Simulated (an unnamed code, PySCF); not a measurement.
Isomers of CH3BSi. All species are isolated molecules in the gas phase. Strings in code marks are SMILES.

Quantity: electronic energy of isomers of CH3BSi relative to `B1C=[SiH]1`, in kcal/mol.

Level 1: frozen-core CCSDT(Q)/6-31g // PBE0-D3(BJ)/def2-TZVP (unnamed code)
Level 2: LDA/cc-pVTZ // PBE0-D3(BJ)/def2-TZVP (unnamed code)
Level 3: r2SCAN/cc-pVTZ // PBE0-D3(BJ)/def2-TZVP (unnamed code)
Level 4: PBE/6-31G* // PBE0-D3(BJ)/def2-TZVP (PySCF)

```tsv
species	level 1	level 2	level 3	level 4
`B=C=[SiH2]`	7.92	15.9	11.8	13.1
`B1=C[SiH2]1`	27.2	25.6	24.7	25.8
```
